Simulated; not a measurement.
Compare A (`BNC=C`) with its isomer B (`CB1CN1`).

Isolated molecules relaxed with PBE0-D4/def2-TZVP; ΔE leaves out vibrations. CCSD(T)/CBS adds triple-zeta CCSD(T) − MP2 to the extrapolated MP2 energy (def2 sets, frozen cores). DFT in def2-TZVPP. B3LYP here is the variant with VWN-RPA as its local correlation; programs differ in this. One conformer a species, not always the lowest.

(1) Which is lower in electronic energy at CCSD(T)/CBS, and by how much? (An estimate is asked.)

(2) Give E(B) − E(A) in kJ/mol with BLYP-D4, r2SCAN-D4, B2PLYP, CCSD/def2-TZVPP, B3LYP, CCSD(T)/def2-SVP, ωB97M-V. (Best estimate.)

(3) Does the order hold for the free energy at 298.15 K (harmonic terms from PBE0-D4)? (Estimate.)

Largest T1 diagnostic: 0.013.

Answers

(1) The calculation gave: A, by 53.8 kJ/mol.

(2) The program gave: BLYP-D4 66.0, r2SCAN-D4 45.7, B2PLYP 57.3, CCSD/def2-TZVPP 55.2, B3LYP 59.6, CCSD(T)/def2-SVP 55.3, ωB97M-V 44.6. None reverses the order clearly.

(3) The program gave: Yes: G(B) − G(A) = +51.9 kJ/mol, for one conformer each.

Leaving LDA and LC-ωPBE aside and taking each functional with its dispersion term where it has one, the values spread over 27.7 kJ/mol, from PBE0-D4 to BLYP-D4. LDA lies −9.0 kJ/mol from PBE without D4. From BLYP to BHLYP (50 % exact exchange), in def2-TZVPP and without D4, E(B) − E(A) moves by −3.4 kJ/mol.

Wall-clock times of runs on species here (10 atoms): BLYP-D4/def2-TZVPP single point (2 runs), 1.1 to 2.4 s each; CCSD(T)/def2-SVP single point (2 runs), 1.5 to 3.4 s each; wB97M-V/def2-TZVPP single point (2 runs), 3.9 to 12 s each; PBE0-D4/def2-TZVP vibrational analysis (2 runs), 56 s to 2 min each. They ran on 2 to 4 threads of AMD EPYC 7R43 or Arm Neoverse V1. The hosts were shared, and the program was a development build.
